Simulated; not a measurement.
Reaction (formal exchange of groups at a Te–C bond): `[GeH3][O]C[TeH]` + `OBO` → `OB(O)[TeH]` + `C[O][GeH3]`

Isolated molecules relaxed with PBE0-D4/def2-TZVP; ΔE leaves out vibrations. CCSD(T)/CBS adds triple-zeta CCSD(T) − MP2 to the extrapolated MP2 energy (def2 sets, frozen cores). This one scheme is used for every species. DFT in def2-TZVPP. B3LYP here is the variant with VWN-RPA as its local correlation; programs differ in this. Elements past krypton have def2 core potentials. For Ge, Te outer-core shells are correlated without core-valence functions, which leaves a few kJ/mol of doubt a bond. Scalar relativity is left out up to krypton. One conformer a species, not always the lowest.

```
         level  ΔE (kcal/mol)
       PBE0-D4          -16.3
       ωB97M-V          -15.5
        B2PLYP          -14.9
          PBE0          -16.4
         B3LYP          -14.6
MP2/def2-TZVPP          -15.8
MP2/def2-QZVPP          -15.5
CCSD/CBS(def2)          -15.1
```

**Question.** What does CCSD(T)/CBS give? (Estimate.)

**Answer.** Computed: -14.9 kcal/mol. The listed levels differ from it by -1.4, -0.6, 0.0, -1.5, 0.3, -0.9, -0.6, -0.2 kcal/mol.

Largest T1 diagnostic among the species: 0.013.

From PBE to PBE0 (25 % exact exchange), in def2-TZVPP and without D4, ΔE moves by −1.0 kcal/mol.

CCSD(T)/CBS has its own doubt, a few kJ/mol and more with outer-core shells, so smaller differences from it don't rank the levels.

Wall-clock times of runs on species here (6 to 10 atoms): PBE0-D4/def2-TZVPP single point (4 runs), 1.7 to 4.9 s each on 2 to 4 threads; PBE0-D4/def2-TZVP vibrational analysis (2 runs), 64 to 92 s each on 2 threads. They ran on AMD EPYC 7R13 or Intel Xeon 6975P-C (where recorded). Some hosts were shared, so the times are rough. The program was a development build.
